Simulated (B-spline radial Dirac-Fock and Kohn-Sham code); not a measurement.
Electron momentum distribution of At¹³⁺: Compton profiles

System: At¹³⁺ in the configuration 1s2 2s2 2p6 3s2 3p6 3d10 4s2 4p6 4d10 4f14 5s2 5p6 5d4.

The run's input, task.json:

```json
{"items": [{
  "Z": 85,
  "q": 13,
  "cfg": [[1, 0, 2], [2, 0, 2], [2, 1, 6], [3, 0, 2], [3, 1, 6], [3, 2, 10], [4, 0, 2], [4, 1, 6], [4, 2, 10], [4, 3, 14], [5, 0, 2], [5, 1, 6], [5, 2, 4]],
  "A": 210,
  "rrms": 5.5391,
  "do": ["scatter"],
  "s": [0.0, 0.05, 0.1, 0.15, 0.2, 0.25, 0.3, 0.35, 0.4, 0.45, 0.5, 0.6, 0.7, 0.8, 0.9, 1.0, 1.1, 1.2, 1.4, 1.6, 1.8, 2.0, 2.5, 3.0, 3.5, 4.0, 5.0, 6.0],
  "pz": [0, 0.1, 0.2, 0.3, 0.4, 0.5, 0.6, 0.8, 1.0, 1.2, 1.4, 1.6, 1.8, 2.0, 2.5, 3.0, 4.0, 5.0, 7.0, 10.0, 15.0, 20.0, 30.0, 40.0, 60.0, 100.0],
  "hv_scatter": [1000, 2000, 8047.8, 17479.3, 20000, 30000, 50000, 100000]
}]}
```

Command: `python xray_run.py task.json out`

Method: the impulse approximation on Dirac-Fock orbitals of the configuration average with a finite nucleus. Computed with a radial B-spline solver. pz is in atomic units of momentum; subshell profiles are per electron, for a selection of subshells; open shells are spread over both j values by their weights.

```
 pz   J total   J 2s1/2   J 3p3/2   J 4f7/2   J 5d5/2
  0     5.389    0.0299    0.0419    0.0558     0.161
0.3     5.367    0.0299    0.0419    0.0558     0.161
0.4     5.349    0.0299    0.0419    0.0558     0.161
0.5     5.326    0.0299    0.0419    0.0558     0.161
0.6     5.297    0.0299    0.0419    0.0558     0.161
0.8     5.222    0.0298    0.0419    0.0558     0.161
  1     5.122    0.0298    0.0419    0.0558     0.160
1.2     4.997    0.0297    0.0419    0.0558     0.158
1.4     4.847    0.0297    0.0419    0.0558     0.155
1.6     4.676    0.0296    0.0418    0.0558     0.149
1.8     4.489    0.0295    0.0418    0.0557     0.142
  2     4.290    0.0295    0.0418    0.0557     0.132
2.5     3.793    0.0292    0.0417    0.0556    0.0993
  3     3.362    0.0289    0.0414    0.0553    0.0653
  4     2.777    0.0282    0.0406    0.0534    0.0206
  5     2.383    0.0272    0.0390    0.0493   0.00800
  7     1.672    0.0249    0.0337    0.0363   0.00651
 10    0.9598    0.0207    0.0222    0.0177   0.00231
 15    0.4750    0.0134   0.00707   0.00416  0.000442
 20    0.2679   0.00751   0.00229  0.000943  0.000397
 30    0.1054   0.00189   0.00171  6.11e-05  0.000124
 40   0.04994  0.000791   0.00109  5.86e-06  2.77e-05
 60   0.01618  0.000689  0.000245    < 1e-6  1.79e-06
100  0.003602  0.000273  1.54e-05    < 1e-6    < 1e-6
```

J(0) = 5.389. The 5p3/2 subshell gives the largest part, 14 %.

Mean momentum ⟨p⟩ by subshell (a.u.): 1s1/2 96.3, 2s1/2 34.3, 2p1/2 44.8, 2p3/2 37.7, 3s1/2 17.2, 3p1/2 20.5, 3p3/2 18.3, 3d3/2 22.1, 3d5/2 21.4, 4s1/2 9.06, 4p1/2 10.2, 4p3/2 9.30, 4d3/2 10.4, 4d5/2 10.1, 4f5/2 10.8, 4f7/2 10.7, 5s1/2 4.41, 5p1/2 4.76, 5p3/2 4.40, 5d3/2 4.55, 5d5/2 4.45.
